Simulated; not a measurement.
A set of 12 reactions (group exchange), with CCSD(T)/CBS values in kJ/mol:

| reaction | ΔE |
| --- | --- |
| `[F][Ga]([Cl])[GeH3]` + `[CH2]1[AlH][SiH2]1` → `[GeH3][Al]1[CH2][SiH2]1` + `[F][GaH][Cl]` | 8.0 |
| `C=NC(=C)F` + CH₃SH → `C=C(F)CS` + `C=N` | 5.7 |
| `[CH3][GaH][CH3]` + `C=C=C(N)F` → `[CH3][GaH][NH2]` + `C=C=C(C)F` | -91.4 |
| `B/C=C(/B)N` + `[SnH4]` → `B/C(N)=[CH]/[SnH3]` + BH₃ | 50.6 |
| `C=C[CH2][GeH2][F]` + `NBF` → `F[BH][GeH2][F]` + `C=CCN` | 236.1 |
| `[SiH3][SnH2][SH]` + `O[SiH3]` → `O[SiH2][SnH2][SiH3]` + H₂S | 38.9 |
| `CC[Se]BF` + `C[SiH3]` → `CC[Se][SiH2]C` + `BF` | 15.7 |
| `N[SiH2][SiH3]` + `CBNC` → `CNB(C)[SiH3]` + `N[SiH3]` | 15.9 |
| `OC[SiH]1BO1` + `C=COC` → `C=COCCO` + `B1O[SiH2]1` | -0.9 |
| `[SnH3][c]1ccccc1` + `C#N` → `N#[C][SnH3]` + `c1ccccc1` | -47.2 |
| `C#CCC` + `CO[SiH2]Cl` → `C#C[SiH](Cl)OC` + `CC` | -62.6 |
| `C[AsH][SiH3]` + `CC` → `CC[AsH]C` + SiH₄ | 54.4 |

Gas-phase electronic energies from the program, PBE0-D4/def2-TZVP geometries. CCSD(T)/CBS is the MP2 limit (def2-TZVPP, def2-QZVPP) plus CCSD(T) − MP2 in def2-TZVPP, frozen cores. This one scheme is used for every species. Double bonds are as drawn, so ΔE can hold a change between cis and trans. DFT in def2-TZVPP. B3LYP here is the variant with VWN-RPA as its local correlation; programs differ in this. Elements past krypton have def2 core potentials. For As, Ga, Ge, Se, Sn outer-core shells are correlated without core-valence functions, which leaves a few kJ/mol of doubt a bond. Scalar relativity is left out up to krypton. One conformer a species, not always the lowest.

(1) Give the mean, mean absolute and largest difference (level minus CCSD(T)/CBS, kJ/mol) for: PBE0-D4, B3LYP-D4, ωB97M-V, B2PLYP, r2SCAN, HF/def2-TZVPP, MP2/def2-TZVPP, SCS-MP2/def2-TZVPP, CCSD/def2-TZVPP, CCSD(T)/def2-TZVPP, HF/def2-QZVPP, MP2/def2-QZVPP, SCS-MP2/def2-QZVPP, MP2/CBS(def2). (Best estimate.)

The largest T1 diagnostic in the set is 0.017, for `B1O[SiH2]1` (customary mark 0.02).

CCSD(T)/CBS is a level of theory with its own doubt, and the functionals carry their triple-zeta basis error, so these figures describe this set and don't rank the functionals.

Answers

(1) The calculation gave: 
```csv
level,mean,mean absolute,largest
PBE0-D4,4.8,7.4,23.8
B3LYP-D4,4.2,5.2,20.0
ωB97M-V,2.4,3.7,16.1
B2PLYP,3.2,4.4,16.1
r2SCAN,5.8,7.8,28.0
HF/def2-TZVPP,0.8,7.6,-24.9
MP2/def2-TZVPP,1.0,2.7,10.8
SCS-MP2/def2-TZVPP,-0.2,2.1,-6.9
CCSD/def2-TZVPP,-0.2,2.4,-4.7
CCSD(T)/def2-TZVPP,0.1,2.0,4.5
HF/def2-QZVPP,0.6,7.7,-25.1
MP2/def2-QZVPP,0.9,2.8,11.2
SCS-MP2/def2-QZVPP,-0.3,2.3,7.1
MP2/CBS(def2),1.0,3.2,11.8
```

Wall times of runs on species here (3 to 15 atoms): PBE0-D4/def2-TZVPP single point (47 runs), 0.25 to 28 s each on 2 to 4 threads, plus one NVIDIA H100 GPU for 5 of the runs; wB97M-V/def2-TZVPP single point (47 runs), 0.7 to 85 s each on 2 to 4 threads, plus one NVIDIA H100 GPU for 5 of the runs; MP2/def2-QZVPP single point (34 runs), 3.6 to 40 s each on 2 to 4 threads, plus one NVIDIA H100 GPU for 5 of the runs; PBE0-D4/def2-TZVP vibrational analysis (37 runs), 2.1 s to 5.4 min each on 2 to 4 threads, plus one NVIDIA H100 GPU for one of the runs. They ran on various AMD EPYC, Arm Neoverse and Intel Xeon processors (where recorded). Some hosts and some GPUs were shared with other jobs. The program was a development build.
